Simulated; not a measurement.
Results of a calculation; reference values are marked as such.
Coulomb parameter of the 6d shell of the hassium ion Hs3+ in the model configuration [Rn] 5f14 6d2.5 7s1 7p1.5, as a second difference U = [E(n + 0.25) + E(n - 0.25) - 2 E(n)] / (0.25)^2 with all orbitals relaxed. "Bare": the charge of the atom changes with n. "Screened": the 7p shell takes up the change at fixed total charge, which measures U(6d,6d) + U(7p,7p) - 2 U(6d,7p). Code: a radial shooting solver on a logarithmic mesh with Libxc functionals. Model: scalar-relativistic Kohn-Sham, LDA (Slater exchange, Perdew-Wang correlation), spin-unpolarised, spherical densities, point nucleus. Estimate both.

Answer. U(bare) = 11.640 eV, U(screened by 7p) = 1.608 eV, against the Slater integral F0(6d,6d) = 14.052 eV with frozen orbitals.

Cost: 5 timed runs behind this took 0.17 to 0.18 s of wall time each (median 0.17 s), on one thread (processor not recorded).
